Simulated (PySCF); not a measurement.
Isomers of C3H13ClSi4, one GFN2-xTB conformer each. Single-point energies are computed at PBE0/pcSseg-1 (PySCF, gas phase, no added dispersion term), electronic only.

| SMILES | GFN2-xTB relative energy (kJ/mol) |
| --- | --- |
| C=C[SiH2][Si@](C)([SiH3])[SiH2]Cl | 58.0 |
| C=CC[Si@H](Cl)[SiH]([SiH3])[SiH3] | 29.4 |
| [SiH3][SiH]([SiH3])[SiH2][C@@H]1C[C@H]1Cl | 129.8 |
| [SiH3][Si@@H]([SiH2][SiH2]Cl)C1CC1 | 0.0 |
| C[C@@H](Cl)C[SiH]1[SiH2][SiH2][SiH2]1 | 130.6 |

Conformers: `[CH2:1]=[CH:2][SiH2:3][Si@:4]([CH3:5])([SiH3:6])[SiH2:7][Cl:8]` with C1–C2–Si3–Si4 -96°, C2–Si3–Si4–C5 -156°, Si3–Si4–Si7–Cl8 175°; `[CH2:1]=[CH:2][CH2:3][Si@H:4]([Cl:5])[SiH:6]([SiH3:7])[SiH3:8]` with C1–C2–C3–Si4 102°, C2–C3–Si4–Cl5 66°, C3–Si4–Si6–Si7 -52°; `[SiH3:1][SiH:2]([SiH3:3])[SiH2:4][C@@H:5]1[CH2:6][C@H:7]1[Cl:8]` with Si1–Si2–Si4–C5 174°, Si2–Si4–C5–C6 150°; `[SiH3:1][Si@@H:2]([SiH2:3][SiH2:4][Cl:5])[CH:6]1[CH2:7][CH2:8]1` with Si1–Si2–Si3–Si4 87°, Si2–Si3–Si4–Cl5 -42°, Si1–Si2–C6–C7 89°; `[CH3:1][C@@H:2]([Cl:3])[CH2:4][SiH:5]1[SiH2:6][SiH2:7][SiH2:8]1` with C1–C2–C4–Si5 -174°, C2–C4–Si5–Si6 -25°.

What does PBE0/pcSseg-1 give for the same structures?

| SMILES | PBE0/pcSseg-1 E (Eh) | PBE0/pcSseg-1 (kJ/mol) | GFN2-xTB (kJ/mol) | point group |
| --- | --- | --- | --- | --- |
| C=C[SiH2][Si@](C)([SiH3])[SiH2]Cl | -1739.47634 | 0.0 | 58.0 | C1 |
| C=CC[Si@H](Cl)[SiH]([SiH3])[SiH3] | -1739.47138 | 13.0 | 29.4 | C1 |
| [SiH3][Si@@H]([SiH2][SiH2]Cl)C1CC1 | -1739.46149 | 39.0 | 0.0 | C1 |
| C[C@@H](Cl)C[SiH]1[SiH2][SiH2][SiH2]1 | -1739.45416 | 58.2 | 130.6 | C1 |
| [SiH3][SiH]([SiH3])[SiH2][C@@H]1C[C@H]1Cl | -1739.41102 | 171.5 | 129.8 | C1 |

GFN2-xTB puts [SiH3][Si@@H]([SiH2][SiH2]Cl)C1CC1 lowest instead; measured from each level's own lowest isomer, the values differ by up to 72.4 kJ/mol (C[C@@H](Cl)C[SiH]1[SiH2][SiH2][SiH2]1: 130.6 against 58.2). As drawn, the lowest has a C=C bond outside aromatic rings, which the highest lacks; the highest has a three-membered ring, which the lowest lacks.

Which frontier levels, dipoles and rotational constants go with these structures?

```json
{"SMILES": "C=C[SiH2][Si@](C)([SiH3])[SiH2]Cl", "HOMO (eV, PBE0/pcSseg-1)": "-7.61", "LUMO (eV)": "-0.91", "dipole (D)": "1.76", "A, B, C (MHz)": "961.4, 491.2, 436.7"}
{"SMILES": "C=CC[Si@H](Cl)[SiH]([SiH3])[SiH3]", "HOMO (eV, PBE0/pcSseg-1)": "-7.33", "LUMO (eV)": "-0.77", "dipole (D)": "1.40", "A, B, C (MHz)": "827.2, 638.1, 409.8"}
{"SMILES": "[SiH3][Si@@H]([SiH2][SiH2]Cl)C1CC1", "HOMO (eV, PBE0/pcSseg-1)": "-7.87", "LUMO (eV)": "-0.98", "dipole (D)": "1.75", "A, B, C (MHz)": "879.5, 548.3, 476.6"}
{"SMILES": "C[C@@H](Cl)C[SiH]1[SiH2][SiH2][SiH2]1", "HOMO (eV, PBE0/pcSseg-1)": "-7.44", "LUMO (eV)": "-1.25", "dipole (D)": "2.58", "A, B, C (MHz)": "1250, 581.3, 569.4"}
{"SMILES": "[SiH3][SiH]([SiH3])[SiH2][C@@H]1C[C@H]1Cl", "HOMO (eV, PBE0/pcSseg-1)": "-7.76", "LUMO (eV)": "-0.52", "dipole (D)": "1.41", "A, B, C (MHz)": "1329, 412.1, 330.7"}
```

As an exercise, what shares would exp(−E/RT) give at 500 K from these electronic energies alone (no entropy, no degeneracies)?

RT = 4.157 kJ/mol: C=C[SiH2][Si@](C)([SiH3])[SiH2]Cl 95.8 %, C=CC[Si@H](Cl)[SiH]([SiH3])[SiH3] 4.2 %, [SiH3][Si@@H]([SiH2][SiH2]Cl)C1CC1 under 0.1 %, C[C@@H](Cl)C[SiH]1[SiH2][SiH2][SiH2]1 under 0.1 %, [SiH3][SiH]([SiH3])[SiH2][C@@H]1C[C@H]1Cl under 0.1 %.

Time and hardware: 5 timed runs behind this (PBE0/pcSseg-1 NMR shielding; inputs of 21 atoms) took 38 s to 2.1 min of wall time each (median 39 s), on one thread of Arm Neoverse N1 or Intel Xeon 6975P-C. The hosts were shared, so the times are rough.
